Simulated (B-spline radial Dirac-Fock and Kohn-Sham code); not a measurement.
## Core and valence levels of Lr⁹⁺

System: lawrencium as Lr⁹⁺, [Rn] 5f8; nuclear rms radius 5.9465 fm (A = 266).

These are calculated numbers from a radial atomic solver; the model is Dirac-Fock (average of configuration) total-energy differences with a finite nucleus, the Breit interaction including its frequency dependence, and self-energy and vacuum-polarisation corrections. No correlation. Energies are counted from the vacuum level.

All terms are in eV, carry their sign (relaxation lowers the binding energy) and add up to the binding energy; ⟨r⟩ is the mean radius of the orbital in the initial state.

| subshell | −ε (Koopmans) | relaxation | Gaunt | retardation | self-energy | vacuum polarisation | binding energy | ⟨r⟩ (bohr) |
| --- | --- | --- | --- | --- | --- | --- | --- | --- |
| K | 154346.8 | -113.63 | -796.53 | 77.70 | -550.54 | 164.80 | 153128.6 | 0.011 |
| L1 | 30497.2 | -66.32 | -103.67 | 8.50 | -97.96 | 28.96 | 30266.7 | 0.047 |
| L2 | 29517.9 | -73.23 | -172.57 | 14.49 | -15.01 | 5.21 | 29276.7 | 0.037 |
| L3 | 22682.5 | -64.27 | -101.54 | 25.89 | -9.09 | -0.80 | 22532.7 | 0.049 |
| M1 | 8184.7 | -36.79 | -21.71 | 1.90 | -22.96 | 6.91 | 8112.0 | 0.123 |
| M2 | 7733.4 | -38.77 | -35.47 | 2.33 | -4.15 | 1.39 | 7658.7 | 0.115 |
| M3 | 6099.1 | -33.88 | -20.29 | 5.46 | -2.54 | -0.26 | 6047.6 | 0.136 |
| M4 | 5406.3 | -38.09 | -15.55 | 1.60 | 1.30 | -0.29 | 5355.3 | 0.117 |
| M5 | 5102.1 | -36.59 | -11.02 | 1.74 | 0.57 | -0.27 | 5056.5 | 0.123 |
| N1 | 2387.0 | -16.62 | -5.37 | 0.47 | -6.36 | 1.93 | 2361.1 | 0.265 |
| N2 | 2174.5 | -16.95 | -8.84 | 0.54 | -1.02 | 0.37 | 2148.6 | 0.262 |
| N3 | 1719.7 | -14.45 | -4.52 | 1.38 | -0.60 | -0.09 | 1701.4 | 0.301 |
| N4 | 1387.6 | -14.99 | -2.81 | 0.24 | 0.42 | -0.10 | 1370.3 | 0.294 |
| N5 | 1307.9 | -14.31 | -1.68 | 0.29 | 0.23 | -0.09 | 1292.3 | 0.305 |
| N6 | 870.7 | -15.69 | -0.19 | -0.12 | 0.41 | -0.08 | 855.0 | 0.287 |
| N7 | 848.5 | -15.31 | 0.33 | -0.11 | 0.32 | -0.07 | 833.6 | 0.292 |
| O1 | 699.6 | -5.95 | -1.32 | 0.10 | -1.73 | 0.53 | 691.2 | 0.537 |
| O2 | 607.4 | -5.73 | -2.13 | 0.11 | -0.23 | 0.09 | 599.5 | 0.551 |
| O3 | 485.8 | -4.49 | -0.97 | 0.34 | -0.12 | -0.03 | 480.5 | 0.627 |
| O4 | 347.4 | -3.98 | -0.43 | 0.03 | 0.14 | -0.03 | 343.1 | 0.675 |
| O5 | 328.7 | -3.67 | -0.17 | 0.04 | 0.09 | -0.03 | 324.9 | 0.700 |
| O6,7 | 170.8 | -2.47 | 0.20 | -0.04 | 0.09 | -0.02 | ? | 0.852 |
| P1 | 223.3 | -0.94 | -0.31 | 0.02 | -0.44 | 0.14 | 221.8 | 1.095 |
| P2 | 188.0 | -0.88 | -0.47 | 0.02 | -0.05 | 0.02 | 186.7 | 1.162 |
| P3 | 159.2 | -0.56 | -0.20 | 0.07 | -0.02 | -0.01 | 158.5 | 1.324 |

Question: Which binding energy belongs in the row of O6,7?

Answer: 168.5 eV, the sum of the terms in that row (to rounding).

For the deepest level, K (1s), the Breit terms make up -0.469 % of the binding energy, QED -0.252 % and orbital relaxation -0.074 %.

Going to the tabulated ground configuration of the next ion removes an electron from O6,7 (5f), computed at 168.5 eV. NIST lists 165 ± 2.2 eV as the ionisation energy of this species (theoretical), -3.55 eV from the computed value. Where a p, d or f shell is open in either ion the computed value averages over both j values and all terms, while the table refers to the lowest levels; that difference holds spin-orbit splitting (largest in heavy or highly charged ions), term energies where several electrons share open shells, and correlation, and it can reach 10 % or more.
